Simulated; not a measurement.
Values are calculated unless marked as measured or tabulated.
Effect of the nuclear size on the hassium ion Hs3+, [Rn] 5f14 6d4 7s1. Level of theory: Dirac Kohn-Sham, LDA (Slater exchange, Perdew-Wang correlation), spin-unpolarised, spherical densities, finite nucleus; open shells fill j = l - 1/2 first; Fermi nuclear charge, rms radius 5.97 fm (a radial shooting solver on a logarithmic mesh with Libxc functionals). The rms radius is varied about that value; shifts are against it.

rms radius (fm)  total energy shift (eV)  density at nucleus (e/bohr^3)  1s1/2 shift (meV)  2s1/2 shift (meV)  5p1/2 shift (meV)  6s1/2 shift (meV)  6p1/2 shift (meV)  7s1/2 shift (meV)  7p1/2 (empty) shift (meV)
5.1372                              -462                      2.777e+07            -168000             -34100              -97.5               -152              -15.4              -23.5                      -1.04
5.7816                              -104                      2.514e+07             -37900              -7680              -22.0              -34.2              -3.47              -5.29                     -0.237
5.9666                                 0                      2.448e+07              0.000              0.000              0.000              0.000              0.000              0.000                      0.000
6.3127                               196                      2.335e+07              71400              14500               41.6               64.4               6.57               9.96                      0.449
6.6468                               387                      2.235e+07             141000              28500               82.2                127               13.0               19.7                      0.891

Slopes of the eigenvalues against <r^2> in GHz/fm^2, as finite differences over the two radii next to the reference (eigenvalue slopes, not the field-shift constants of lines): 1s1/2 4110000, 2s1/2 833000, 5p1/2 2390, 6s1/2 3710, 6p1/2 378, 7s1/2 574, 7p1/2 (empty) 25.8.

Run times: 5 timed runs behind this needed 0.23 to 0.24 s of wall time each (median 0.24 s), on one thread (processor not recorded).
